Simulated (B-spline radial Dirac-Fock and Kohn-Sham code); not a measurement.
**Relativistic shifts of the levels of Po⁷⁴⁺**

System: Po⁷⁴⁺, configuration [He] 2s2 2p6.

Both columns are ΔSCF binding energies of the configuration average from a radial B-spline solver: non-relativistic Hartree-Fock with a point nucleus, and Dirac-Fock with a finite nucleus and the Coulomb interaction alone, averaged over the two j levels with weights 2j+1.

```tsv
shell	Hartree-Fock (eV)	Dirac-Fock (eV)	shift (eV)	shift (%)
1s	90608.8	100953.7	+10344.95	+11.42
2s	20818.5	23839.2	+3020.70	+14.51
2p	20378.2	21553.6	+1175.46	+5.77
```

Relativity binds 1s, 2s, 2p more strongly, among those listed most of all 2s in relative terms.

Values without a named source are computed, but for edge energies of neutral atoms, which are taken from tables.
